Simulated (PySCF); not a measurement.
Isomers of C3H5N. Gas-phase values, no solvent. One relaxed conformer stands for each flexible species; it need not be the lowest. Strings in code marks are SMILES.

Computed with PySCF with PBE-D3(BJ)/def2-TZVP // B3LYP-D3(BJ)/def2-TZVP. Delta-SCF ions had no search for a lower state. Excitations are Tamm–Dancoff values on a coarser integration grid. The basis has no diffuse functions, so Rydberg states are missing or too high.

| species | HOMO (eV) | S1 excitation (TDA) (eV) | S1 oscillator strength | T1 excitation (TDA) (eV) | vertical ionisation energy (Delta-SCF) (eV) |
|---|---|---|---|---|---|
| `C(C#C)N` | ___ | 5.81 | 0.069 | 5.14 | 9.30 |
| `C1=CNC1` | -5.01 | 5.55 | ___ | ___ | ___ |
| `C1=NCC1` | -5.92 | ___ | 0.001 | ___ | ___ |
| `C=C=CN` | -4.84 | 4.09 | ___ | 3.73 | 8.10 |
| `C=C=NC` | -5.42 | 4.70 | ___ | 4.23 | 8.75 |
| `C(=N/[H])/C=C` (C–C–C–N torsion 180°) | -6.17 | 4.09 | 0.003 | ___ | 9.76 |
| `C=CN=C` (C–C–N–C torsion 180°) | ___ | 4.02 | 0.001 | 3.33 | 9.49 |
| `CC=C=N` | -5.32 | 4.37 | 0.001 | 3.89 | 8.66 |
| `CCC#N` | ___ | 7.61 | 0.000 | 6.49 | 11.50 |
| `C1CC1=N` | -5.68 | 4.66 | 0.003 | ___ | 9.23 |
| `NC1=CC1` | -4.73 | 4.99 | 0.005 | 4.31 | 8.00 |
| `NC1C=C1` | ___ | ___ | 0.011 | 3.83 | 8.59 |

Problem. What belongs in the gaps?

Solution. 
- `C(C#C)N`, HOMO (eV): -5.79
- `C1=CNC1`, S1 oscillator strength: 0.006
- `C1=CNC1`, T1 excitation (TDA) (eV): 3.94
- `C1=CNC1`, vertical ionisation energy (Delta-SCF) (eV): 8.48
- `C1=NCC1`, S1 excitation (TDA) (eV): 5.11
- `C1=NCC1`, T1 excitation (TDA) (eV): 4.20
- `C1=NCC1`, vertical ionisation energy (Delta-SCF) (eV): 9.64
- `C=C=CN`, S1 oscillator strength: 0.000
- `C=C=NC`, S1 oscillator strength: 0.001
- `C(=N/[H])/C=C` (C–C–C–N torsion 180°), T1 excitation (TDA) (eV): 3.41
- `C=CN=C` (C–C–N–C torsion 180°), HOMO (eV): -6.10
- `CCC#N`, HOMO (eV): -7.96
- `C1CC1=N`, T1 excitation (TDA) (eV): 3.91
- `NC1C=C1`, HOMO (eV): -5.03
- `NC1C=C1`, S1 excitation (TDA) (eV): 4.24
